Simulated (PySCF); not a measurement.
PySCF input (M06-2X/def2-TZVPD):

```python
from pyscf import gto, scf, dft

mol = gto.M(
    atom='''
    Sb    0.00056999   -0.00031278    0.03064668
    H    -1.03135561   -1.21343333   -0.51443031
    H    -0.55403034    1.49938768   -0.49562120
    H     1.55631663   -0.27000276   -0.55292896
    ''',
    basis='def2-tzvpd',
    ecp='def2-tzvp',
    charge=1,
    spin=1,
    verbose=4,
)

mf = dft.UKS(mol, xc='m062x').density_fit(auxbasis='def2-universal-jkfit')
mf.grids.level = 4
mf.conv_tol = 1e-9
mf.max_cycle = 100
mf.max_memory = 1500
mf.kernel()
if not mf.converged:
    mf = mf.newton()
    mf.kernel(mf.make_rdm1())
for _ in range(2):
    mo, _, stable, _ = mf.stability(return_status=True)
    if stable:
        break
    mf.kernel(mf.make_rdm1(mo, mf.mo_occ))
mf.analyze()
```

End of the output:

```
Extra cycle  E= -241.60032477594  delta_E= -3.13e-12  |g|= 5.83e-07  |ddm|= 2.72e-06
converged SCF energy = -241.60032477594  <S^2> = 0.75341091  2S+1 = 2.003408
uhf_internal: lowest eigs of H = [0.31409918 0.31414398 0.38580911]
<class 'pyscf.df.df_jk.DFUKS'> wavefunction is stable in the internal stability analysis
**** SCF Summaries ****
Total Energy =                        -241.600324775939526
Nuclear Repulsion Energy =              22.267241407614534
One-electron Energy =                 -458.282512230448219
Two-electron Energy =                  194.414946046894158
Two-electron Coulomb Energy =          214.531493556634899
DFT Exchange-Correlation Energy =      -20.116547509740727
HOMO-LUMO gap [eV] =                     5.349746836632975
**** MO energy ****
                             alpha | beta                alpha | beta
MO #1   energy= -6.24824721711763  | -6.24561705312663  occ= 1 | 1
MO #2   energy= -4.45132626991612  | -4.4449535530979   occ= 1 | 1
MO #3   energy= -4.4440796665539   | -4.44362118569496  occ= 1 | 1
MO #4   energy= -4.44407950590916  | -4.44362092833803  occ= 1 | 1
MO #5   energy= -1.73305961904837  | -1.72741440654357  occ= 1 | 1
MO #6   energy= -1.73237511095942  | -1.72741385928095  occ= 1 | 1
MO #7   energy= -1.73237459812199  | -1.72622647759065  occ= 1 | 1
MO #8   energy= -1.72579889910447  | -1.72340636102093  occ= 1 | 1
MO #9   energy= -1.72579860849287  | -1.72340600363482  occ= 1 | 1
MO #10  energy= -0.935065255757641 | -0.89022616891238  occ= 1 | 1
MO #11  energy= -0.677316537764578 | -0.664370371921451 occ= 1 | 1
MO #12  energy= -0.677313545781434 | -0.664369070991993 occ= 1 | 1
MO #13  energy= -0.570228349484624 | -0.373628777794266 occ= 1 | 0
MO #14  energy= -0.204138371341636 | -0.197646627722894 occ= 0 | 0
MO #15  energy= -0.190885707332942 | -0.183427094774982 occ= 0 | 0
MO #16  energy= -0.190882956625097 | -0.183425300638774 occ= 0 | 0
MO #17  energy= -0.124837289223464 | -0.153600657282641 occ= 0 | 0
MO #18  energy= -0.101189854695631 | -0.110628536698176 occ= 0 | 0
MO #19  energy= -0.101189292456239 | -0.110627577531396 occ= 0 | 0
MO #20  energy= -0.0770494887385329 | -0.0825466227928315 occ= 0 | 0
MO #21  energy= -0.0770493731023443 | -0.0825465533972866 occ= 0 | 0
MO #22  energy= -0.0480222020172227 | -0.0655685945274103 occ= 0 | 0
MO #23  energy= -0.0464079693652269 | -0.0509943703599074 occ= 0 | 0
MO #24  energy= -0.00770884552655651 | -0.00641608503885237 occ= 0 | 0
MO #25  energy= -0.007707765790876 | -0.00641530537640512 occ= 0 | 0
MO #26  energy= 0.0490524493121094 | 0.0443291380699611 occ= 0 | 0
MO #27  energy= 0.0537117640936116 | 0.0509459682111017 occ= 0 | 0
MO #28  energy= 0.0537124652987567 | 0.0509468415709345 occ= 0 | 0
MO #29  energy= 0.073724448932718  | 0.0652077488702929 occ= 0 | 0
MO #30  energy= 0.0834381344482156 | 0.0874645211805303 occ= 0 | 0
MO #31  energy= 0.0834386765765238 | 0.087465776234329  occ= 0 | 0
MO #32  energy= 0.0976594865128    | 0.097965470065593  occ= 0 | 0
MO #33  energy= 0.121466252799157  | 0.108036286772705  occ= 0 | 0
MO #34  energy= 0.121466791437331  | 0.108037256802056  occ= 0 | 0
MO #35  energy= 0.151611245032337  | 0.148415941405587  occ= 0 | 0
MO #36  energy= 0.218573169480665  | 0.209357718583172  occ= 0 | 0
MO #37  energy= 0.218574847516511  | 0.20935858403782   occ= 0 | 0
MO #38  energy= 0.225510931884633  | 0.223635096839051  occ= 0 | 0
MO #39  energy= 0.239186362019441  | 0.237768199419086  occ= 0 | 0
MO #40  energy= 0.239187046230257  | 0.237769018708937  occ= 0 | 0
MO #41  energy= 0.360461295849516  | 0.363508044096114  occ= 0 | 0
MO #42  energy= 0.360463177115513  | 0.363509813619066  occ= 0 | 0
MO #43  energy= 0.399656799483481  | 0.395357513213962  occ= 0 | 0
MO #44  energy= 0.559001418496628  | 0.564940967927988  occ= 0 | 0
MO #45  energy= 0.561937414961964  | 0.566647875042177  occ= 0 | 0
MO #46  energy= 0.565681048290938  | 0.576227852490414  occ= 0 | 0
MO #47  energy= 0.565683148362855  | 0.576233559563524  occ= 0 | 0
MO #48  energy= 0.689285806589481  | 0.683287827256768  occ= 0 | 0
MO #49  energy= 0.689291508147226  | 0.692756102564335  occ= 0 | 0
MO #50  energy= 0.69535322917743   | 0.692757109621995  occ= 0 | 0
MO #51  energy= 0.830495312947265  | 0.8333336620847    occ= 0 | 0
MO #52  energy= 0.861017988487391  | 0.863804377682834  occ= 0 | 0
MO #53  energy= 0.861020316449359  | 0.8638073859221    occ= 0 | 0
MO #54  energy= 1.09643900613814   | 1.09553989535968   occ= 0 | 0
MO #55  energy= 1.09644249653595   | 1.0972376372006    occ= 0 | 0
MO #56  energy= 1.10640529505872   | 1.09724145058442   occ= 0 | 0
MO #57  energy= 1.13106937654215   | 1.13279762633619   occ= 0 | 0
MO #58  energy= 1.13107293814268   | 1.13279984669024   occ= 0 | 0
MO #59  energy= 1.44827562007704   | 1.45795627900601   occ= 0 | 0
MO #60  energy= 1.4843944146712    | 1.49089286642095   occ= 0 | 0
MO #61  energy= 1.48442506257217   | 1.49091078109283   occ= 0 | 0
MO #62  energy= 1.52090541876275   | 1.52850172759413   occ= 0 | 0
MO #63  energy= 1.52091560086142   | 1.52851815387399   occ= 0 | 0
MO #64  energy= 1.55122916293905   | 1.55623921157487   occ= 0 | 0
MO #65  energy= 1.9829614283504    | 1.98903575376648   occ= 0 | 0
MO #66  energy= 2.01601987983054   | 2.02970530371569   occ= 0 | 0
MO #67  energy= 2.01605402312098   | 2.02977668409475   occ= 0 | 0
MO #68  energy= 2.12345677304699   | 2.11839621139219   occ= 0 | 0
MO #69  energy= 2.17414764797482   | 2.16759646426899   occ= 0 | 0
MO #70  energy= 2.17415062122351   | 2.16759819870749   occ= 0 | 0
MO #71  energy= 2.18391223618564   | 2.1794366413206    occ= 0 | 0
MO #72  energy= 2.26482571076735   | 2.25901406729358   occ= 0 | 0
MO #73  energy= 2.27078443453752   | 2.26401901229587   occ= 0 | 0
MO #74  energy= 2.27079988852292   | 2.26404702761273   occ= 0 | 0
MO #75  energy= 2.50990245732146   | 2.52186332877064   occ= 0 | 0
MO #76  energy= 2.64496998526442   | 2.65942576901612   occ= 0 | 0
MO #77  energy= 2.64502106829038   | 2.65950588943478   occ= 0 | 0
MO #78  energy= 3.58352516781676   | 3.58515262047625   occ= 0 | 0
MO #79  energy= 38.8470731007453   | 38.8494538476341   occ= 0 | 0
MO #80  energy= 39.0177780002767   | 39.018014758753    occ= 0 | 0
MO #81  energy= 39.0177781029351   | 39.0180148373353   occ= 0 | 0
MO #82  energy= 39.9428145148264   | 39.9450209999721   occ= 0 | 0
MO #83  energy= 112.142405556846   | 112.138387836157   occ= 0 | 0

[...]
```
